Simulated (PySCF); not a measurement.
C5H9OSe (doublet state).
SMILES with atom numbers: `[CH3:1][CH2:2][O:3][CH:4][C:5]([CH3:6])=[Se:7]` (hydrogens: H8, H9, H10 on C1; H11, H12 on C2; H13 on C4; H14, H15, H16 on C6)

Theory: UKS B3LYP, def2-TZVP with uncontracted s and p shells and three added tight s functions on Se, pcH-1 on C H O, non-relativistic, mean-field spin-orbit, GIAO in PySCF 2.14.0. Isolated species at its GFN2-xTB geometry (one conformer only). Scalar relativity, which matters for contact couplings of copper and heavier atoms, is left out. Couplings are sensitive to structure, and on GFN2-xTB geometries they can be far from those on DFT ones, by a factor of two or more for some ions and for spin on atoms past the first row.

Output of the driver script. Atoms in this output count from 0.

```
UKS, coarse grid
  cycle   1  E = -2672.66678935  |g| = 1.49e+00
  cycle   2  E = -2672.61766923  |g| = 7.50e-01
  cycle   3  E = -2672.66479002  |g| = 5.50e-01
  cycle   4  E = -2672.75994747  |g| = 1.11e-01
  cycle   5  E = -2672.76355252  |g| = 4.31e-02
  cycle   6  E = -2672.76444104  |g| = 1.19e-02
  cycle   7  E = -2672.76450331  |g| = 4.40e-03
  cycle   8  E = -2672.76451747  |g| = 1.34e-03
  cycle   9  E = -2672.76451930  |g| = 1.21e-03
  cycle  10  E = -2672.76452044  |g| = 5.70e-04
UKS, final grid
  cycle   1  E = -2672.76456152  |g| = 7.08e-04
  cycle   2  E = -2672.76456084  |g| = 1.44e-03
  cycle   3  E = -2672.76456178  |g| = 6.56e-05
  cycle   4  E = -2672.76456178  |g| = 5.24e-05
  cycle   5  E = -2672.76456178  |g| = 2.54e-05
E = -2672.76456178 Eh   <S^2> = 0.7601 (exact 0.7500)
g shifts (ppm)      1          2          3
  rmc          -235       -235       -235
  gc            -30         55         55
  oz_so         451      51217     476366
  total         187      51084     476245
hyperfine (MHz)  atom isotope    a_iso     a_fc   dipolar eigenvalues
    0   13C       2.74       2.74     -0.98     -0.41      1.39
    1   13C      -2.82      -2.82     -0.75     -0.41      1.16
    2   17O     -12.65     -12.65    -36.49     17.75     18.74
    3   13C      20.04      20.04    -25.46    -24.48     49.95
    4   13C     -18.77     -18.77     -1.62      0.49      1.13
    5   13C      -1.42      -1.42     -0.92      0.17      0.75
    6  77Se     -23.02     -23.02   -302.01   -296.17    598.18
    7    1H      -0.09      -0.09     -1.80     -0.77      2.57
    8    1H      -0.33      -0.33     -1.03     -0.81      1.84
    9    1H      -0.31      -0.31     -0.85     -0.58      1.44
   10    1H       0.97       0.97     -1.65     -1.39      3.04
   11    1H       4.49       4.49     -1.78     -1.44      3.22
   12    1H     -20.24     -20.24     -8.63     -2.71     11.34
   13    1H      -3.08      -3.08     -1.85     -1.02      2.87
   14    1H      -4.09      -4.09     -1.91     -0.80      2.72
   15    1H      -1.40      -1.40     -1.91     -1.06      2.97
```

**Question.** Find the weak point of this converged calculation.

**Answer.** The largest g shift is +0.476, past the limit of 0.4 at which the run flags a species with elements past argon. The orbital-Zeeman/spin–orbit term is second order, a sum of spin–orbit matrix elements over excitation energies, so it grows and becomes less reliable as an excited state comes close; a shift this large should be checked with a method that treats spin–orbit coupling variationally or among several states. The contact and dipolar couplings don't rest on that expansion, but they belong to the state that the SCF found, and a close-lying state with the spin in another orbital would have other couplings; no stability test was run. The run left out the spin–orbit part of the hyperfine coupling.

**Question.** Where is the spin in this solution (atoms counted from 1)?

**Answer.** The largest Mulliken spin populations are on Se7 (+0.71), C4 (+0.29), O3 (+0.08) and C5 (-0.06). ⟨S²⟩ = 0.7601 against the exact 0.7500, so spin contamination is small. The SMILES `CCO[CH]C(C)=[Se]` draws the unpaired electron on C4, whose computed spin population is only +0.29.

**Question.** Average a_iso over equivalent nuclei, turn it into first-order splittings with g = 2.0023, and give the multiplets for abundant isotopes (0.05 mT or more).

**Answer.** 
```tsv
nuclei (from 1)	isotope	I	position	a_iso (MHz)	|a| (mT)	splits into
H13	1H	1/2	3 bonds from Se7, on C4 of spin population +0.29	-20.2	0.72	1:1 doublet
H14/H15/H16	1H	1/2	3 bonds from Se7	-2.9	0.10	1:3:3:1 quartet
H11/H12	1H	1/2	5 bonds from Se7	2.7	0.10	1:2:1 triplet
```

Means are taken over nuclei equivalent by connectivity, which assumes that they swap fast.

Hardware: one thread, Arm Neoverse N1 (aarch64), no GPU, shared host with 64 logical CPUs at a one-minute load of 46. Cost: 5.0 min (grids of density and orbitals included), 1.3 GiB resident at most.
